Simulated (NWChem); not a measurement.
```json
[
 {"": "A", "SMILES": "[F][Mg][Br]", "formula": "MgBrF", "geometry optimised at": "PBE0/def2-SVP"},
 {"": "B", "SMILES": "[Bi]([F])([TeH])[TeH]", "formula": "BiH2Te2F", "geometry optimised at": "PBE-D3(BJ)/def2-SVP"},
 {"": "C", "SMILES": "[SnH]([F])([Br])[Br]", "formula": "SnHBr2F", "geometry optimised at": "PBE0/def2-SVP"},
 {"": "D", "SMILES": "Oc1ccsc1", "formula": "C4H4OS", "geometry optimised at": "PBE0/def2-SVP"}
]
```

Task: Rank by dipole moment, lowest first, as NWChem gives it at LDA (Slater exchange, PW92)/def2-SVP; def2 core potentials past Kr. Flexible species stand in one conformer each, which need not be the lowest.

Result: A (0.40 D), D (1.82 D), C (2.24 D), B (2.63 D)
